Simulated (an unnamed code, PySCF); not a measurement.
Atomisation energy: 10 cases among radicals of silicon compounds with O, N or halogens, in kcal/mol, species as SMILES. Conventions: open shells spin-unrestricted; no spin-orbit coupling; 6-31G* and kin with 6d, 5d where marked; non-relativistic; dispersion terms only where a functional's name holds one; atomisation electronic, to ground-state atoms; valence correlation only; LANL2DZ with its own core potentials from Na on. CBS(X,Y): correlation extrapolated as X^-3; Hartree-Fock from the larger set. First-principles rows: single points at B3LYP-D3(BJ) geometries (unnamed code).

Coupled cluster (unnamed code) is a level with limits of its own, used here on species with T1 under 0.025 (0.045 for open shells) and stable references: CCSD(T)/CBS(cc-pV(T+d)Z,cc-pV(Q+d)Z).

| species | atoms | coupled cluster | difference of B3LYP/LANL2DZ (unnamed code) | difference of BP86/def2-SVP (PySCF) | difference of B3LYP/3-21G (unnamed code) | difference of B3LYP/6-31G* (unnamed code) | difference of B3LYP/6-31+G* (unnamed code) | difference of B3LYP/def2-TZVPD (unnamed code) | difference of wB97X-V/def2-TZVPD (unnamed code) |
|---|---|---|---|---|---|---|---|---|---|
| F[SiH][SiH](F)F | 7 | 615.4 | -111.7 | -11.9 | -82.3 | -24.1 | -34.2 | -15.6 | -2.5 |
| N[Si](O)(O)[NH] | 10 | 892.0 | -104.6 | 3.7 | -94.9 | -42.4 | -40.8 | -10.6 | -0.9 |
| N[SiH2]N[SiH2] | 11 | 845.9 | -55.7 | 4.4 | -63.5 | -28.9 | -26.2 | -6.1 | 5.2 |
| N[Si](N)(N)[O] | 11 | 938.4 | -78.6 | 18.7 | -72.3 | -30.8 | -27.5 | -0.7 | 5.4 |
| [NH][SiH2]O[SiH2]N | 12 | 981.4 | -96.1 | -2.2 | -92.4 | -37.6 | -37.2 | -9.8 | 4.1 |
| C[Si]([O])(O)C | 12 | 1095.9 | -74.0 | 14.6 | -52.6 | -23.4 | -30.2 | -11.6 | -0.2 |
| N[Si]([NH])(C)C | 14 | 1209.2 | -56.0 | 22.3 | -50.1 | -22.3 | -24.6 | -5.2 | 5.5 |
| O[Si]([SiH2])([SiH3])[SiH3] | 14 | 1005.2 | -70.7 | -5.7 | -89.6 | -37.2 | -37.3 | -20.9 | 5.1 |
| N[Si]([CH2])(N)C | 14 | 1220.4 | -56.3 | 19.3 | -53.5 | -27.9 | -28.2 | -7.2 | 3.2 |
| [CH2][SiH2]O[SiH2]C | 14 | 1203.6 | -73.4 | 2.3 | -67.1 | -29.0 | -33.9 | -14.4 | 0.8 |

```csv
level,cases,mean signed difference,mean absolute difference,median absolute difference,largest absolute difference
B3LYP/LANL2DZ (unnamed code),10,-77.71,77.71,73.70,111.7
BP86/def2-SVP (PySCF),10,6.55,10.51,8.80,22.3
B3LYP/3-21G (unnamed code),10,-71.83,71.83,69.70,94.9
B3LYP/6-31G* (unnamed code),10,-30.36,30.36,28.95,42.4
B3LYP/6-31+G* (unnamed code),10,-32.01,32.01,32.05,40.8
B3LYP/def2-TZVPD (unnamed code),10,-10.21,10.21,10.20,20.9
wB97X-V/def2-TZVPD (unnamed code),10,2.57,3.29,3.65,5.5
```

B3LYP/LANL2DZ lies above in 0 of 10 cases and within 2 kcal/mol in 0; mean signed difference -77.71 kcal/mol, mean absolute 77.71 kcal/mol (86.78 over the 6 cases of up to 12 atoms, 64.10 over the larger). These figures hold for the species listed.

How the rows were picked: cases drawn at random among the computed members of the class with clean coupled-cluster diagnostics. The batch they came from held 80 cases of this property in the class: 0 with a tabulated value, 76 with clean coupled cluster alone, 4 with neither, which enter no statistics. The levels are drawn from those run on every case listed, the commonest habits more often. No case is left out for the size of its miss. Left out are saddle points of the reference geometry, anions that the best level run finds unbound, excited spin states, species near biochemistry, 298 K rows of species without real B3LYP wavenumbers, cases with under five habitual levels, runs that failed or that the program found above a lower state of the same kind, table entries that another table contradicts, and a share of species set aside by lot.
